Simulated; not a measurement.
Geometry optimisation of W(mesitylene)(CO)3 (C₁₂H₁₂O₃W).

```yaml
crystal:
  periodic: [false, false, false]
  atoms:
    - {symbol: C, position_ang: [-2.864060, -0.444510, 0.901360]}
    - {symbol: C, position_ang: [-1.387170, -0.208660, 0.789580]}
    - {symbol: C, position_ang: [-0.494430, -1.304370, 0.796230]}
    - {symbol: C, position_ang: [0.895720, -1.098940, 0.762240]}
    - {symbol: C, position_ang: [1.839160, -2.261790, 0.846300]}
    - {symbol: C, position_ang: [1.398480, 0.221930, 0.759010]}
    - {symbol: C, position_ang: [0.525000, 1.323200, 0.750790]}
    - {symbol: C, position_ang: [1.060880, 2.722220, 0.821180]}
    - {symbol: C, position_ang: [-0.869990, 1.098250, 0.785780]}
    - {symbol: C, position_ang: [1.011740, -1.086680, -2.424400]}
    - {symbol: C, position_ang: [0.370960, 1.426310, -2.431780]}
    - {symbol: C, position_ang: [-1.484680, -0.385740, -2.394170]}
    - {symbol: O, position_ang: [1.638050, -1.742380, -3.126850]}
    - {symbol: O, position_ang: [0.607750, 2.298880, -3.138170]}
    - {symbol: O, position_ang: [-2.376770, -0.614570, -3.078240]}
    - {symbol: W, position_ang: [-0.016980, -0.007090, -1.158930]}
    - {symbol: H, position_ang: [-3.425850, 0.401220, 0.509610]}
    - {symbol: H, position_ang: [-3.157500, -1.339430, 0.355120]}
    - {symbol: H, position_ang: [-3.137100, -0.581680, 1.949580]}
    - {symbol: H, position_ang: [-0.887590, -2.312390, 0.880180]}
    - {symbol: H, position_ang: [2.764600, -2.051960, 0.312660]}
    - {symbol: H, position_ang: [1.390940, -3.159460, 0.424480]}
    - {symbol: H, position_ang: [2.086320, -2.461190, 1.891060]}
    - {symbol: H, position_ang: [2.469920, 0.385230, 0.814370]}
    - {symbol: H, position_ang: [2.065220, 2.777350, 0.405650]}
    - {symbol: H, position_ang: [0.420380, 3.411990, 0.274110]}
    - {symbol: H, position_ang: [1.101990, 3.049660, 1.861960]}
    - {symbol: H, position_ang: [-1.545000, 1.944620, 0.861240]}
basis:
  gaussian: {orbitals: def2-SVP}
hamiltonian: {xc: pbe, dispersion: d4}
scf: {lower_state_search: "off"}
output: {orbitals: {seedname: orbitals}}
relax: {f_tol: 0.03, max_steps: 70}
```

```sh
$ dft run in.yaml --threads 2 --pin off --events-out ev --progress --plain --max-ram 22528MiB --backend cuda --devices 0, --max-vram 18GiB
```

Output, abridged:

```
Functional definition: PBE
mean field -20574.45413759 eV, -756.0972436906 hartree, gradient 5.3e-6 eV, S^2 0.000000; 0 other end points of the search recorded, 0 dependent functions left out
relax step   1: F+E_penalty+E_count = -20575.52904943 eV  Δ(F+E_penalty+E_count) = +0.000e0 eV  max|allowed force component| = 2.107e0 eV/Å  Δτ_max = 0.0000 Å  (25 SCF iters, accepted)
mean field -20574.77977484 eV, -756.1092106388 hartree, gradient 2.4e-6 eV, S^2 0.000000; 0 other end points of the search recorded, 0 dependent functions left out
relax step   2: F+E_penalty+E_count = -20575.85398728 eV  Δ(F+E_penalty+E_count) = -3.249e-1 eV  max|allowed force component| = 5.524e-1 eV/Å  Δτ_max = 0.1738 Å  (29 SCF iters, accepted)
mean field -20574.80418059 eV, -756.1101075335 hartree, gradient 2.6e-6 eV, S^2 0.000000; 0 other end points of the search recorded, 0 dependent functions left out
relax step   3: F+E_penalty+E_count = -20575.87874658 eV  Δ(F+E_penalty+E_count) = -2.476e-2 eV  max|allowed force component| = 1.560e-1 eV/Å  Δτ_max = 0.0282 Å  (24 SCF iters, accepted)
mean field -20574.80503759 eV, -756.1101390279 hartree, gradient 2.4e-6 eV, S^2 0.000000; 0 other end points of the search recorded, 0 dependent functions left out
relax step   4: F+E_penalty+E_count = -20575.88199608 eV  Δ(F+E_penalty+E_count) = -3.250e-3 eV  max|allowed force component| = 8.184e-2 eV/Å  Δτ_max = 0.0347 Å  (24 SCF iters, accepted)
mean field -20574.80510996 eV, -756.1101416872 hartree, gradient 2.4e-6 eV, S^2 0.000000; 0 other end points of the search recorded, 0 dependent functions left out
relax step   5: F+E_penalty+E_count = -20575.88338305 eV  Δ(F+E_penalty+E_count) = -1.387e-3 eV  max|allowed force component| = 2.819e-2 eV/Å  Δτ_max = 0.0305 Å  (24 SCF iters, accepted)
Total energy: -20575.88345093 eV, -756.1497699869 hartree
Atom 0 at    -2.897029    -0.452678     0.840309 Å, force    -0.015543    -0.002260    -0.000451 eV/Å
Atom 1 at    -1.411445    -0.215267     0.793123 Å, force     0.019190    -0.004413     0.001539 eV/Å
Atom 2 at    -0.500995    -1.326354     0.814174 Å, force     0.006647     0.028195    -0.002733 eV/Å
Atom 3 at     0.913265    -1.116402     0.766084 Å, force    -0.007282     0.018304     0.002427 eV/Å
Atom 4 at     1.861461    -2.285188     0.784995 Å, force     0.009464    -0.011611    -0.000932 eV/Å
Atom 5 at     1.420748     0.227532     0.777447 Å, force    -0.027397    -0.008213     0.000176 eV/Å
Atom 6 at     0.531044     1.347525     0.755475 Å, force    -0.013434    -0.014896     0.002336 eV/Å
Atom 7 at     1.068685     2.753352     0.763309 Å, force     0.005775     0.014465    -0.000766 eV/Å
Atom 8 at    -0.885877     1.115106     0.803865 Å, force     0.021141    -0.019013    -0.001176 eV/Å
Atom 9 at     1.077134    -1.166730    -2.298840 Å, force    -0.011924     0.007911    -0.006795 eV/Å
Atom 10 at     0.411425     1.521217    -2.307595 Å, force    -0.001028    -0.013967    -0.005815 eV/Å
Atom 11 at    -1.583817    -0.399192    -2.266478 Å, force     0.012895     0.006675    -0.006439 eV/Å
Atom 12 at     1.753255    -1.880502    -2.935965 Å, force     0.002017    -0.002804     0.008345 eV/Å
Atom 13 at     0.674397     2.465098    -2.949845 Å, force     0.001674     0.003235     0.007646 eV/Å
Atom 14 at    -2.549771    -0.642199    -2.883261 Å, force    -0.003713    -0.000448     0.007766 eV/Å
Atom 15 at    -0.015254    -0.006983    -1.110027 Å, force     0.000388    -0.000807    -0.003696 eV/Å
Atom 16 at    -3.454187     0.397606     0.402712 Å, force     0.004549    -0.007447     0.001720 eV/Å
Atom 17 at    -3.175147    -1.369482     0.285623 Å, force     0.002600     0.005530     0.005568 eV/Å
Atom 18 at    -3.231295    -0.577117     1.892546 Å, force     0.004907     0.003456    -0.007395 eV/Å
Atom 19 at    -0.897628    -2.350927     0.814824 Å, force    -0.003582    -0.010312    -0.000569 eV/Å
Atom 20 at     2.790795    -2.057892     0.228172 Å, force    -0.005907    -0.000847     0.003993 eV/Å
Atom 21 at     1.399956    -3.184164     0.333590 Å, force     0.003321     0.006348     0.002592 eV/Å
Atom 22 at     2.142995    -2.532573     1.830901 Å, force    -0.003999     0.003647    -0.006467 eV/Å
Atom 23 at     2.505984     0.396331     0.749555 Å, force     0.010984     0.002111    -0.000744 eV/Å
Atom 24 at     2.075002     2.801420     0.305148 Å, force    -0.008436    -0.000174     0.001975 eV/Å
Atom 25 at     0.403092     3.441136     0.207007 Å, force     0.003562    -0.004899     0.005441 eV/Å
Atom 26 at     1.148301     3.126696     1.806713 Å, force     0.000239    -0.005948    -0.007102 eV/Å
Atom 27 at    -1.575103     1.970651     0.796389 Å, force    -0.007107     0.008185    -0.000442 eV/Å
Dipole moment:     0.018198     0.008178     1.334538 e Å
Checks for a lower state left out: stability, starts, cluster_reference, orbital_swaps, neighbouring_geometries, increment
```

It took 15 s on 2 threads of AMD EPYC 7R13 on a shared host and a share (18 GiB) of an NVIDIA H100 80GB HBM3, peak host memory 0.99 GiB.

In the def2 sets W takes a core potential; there is no spin–orbit coupling.
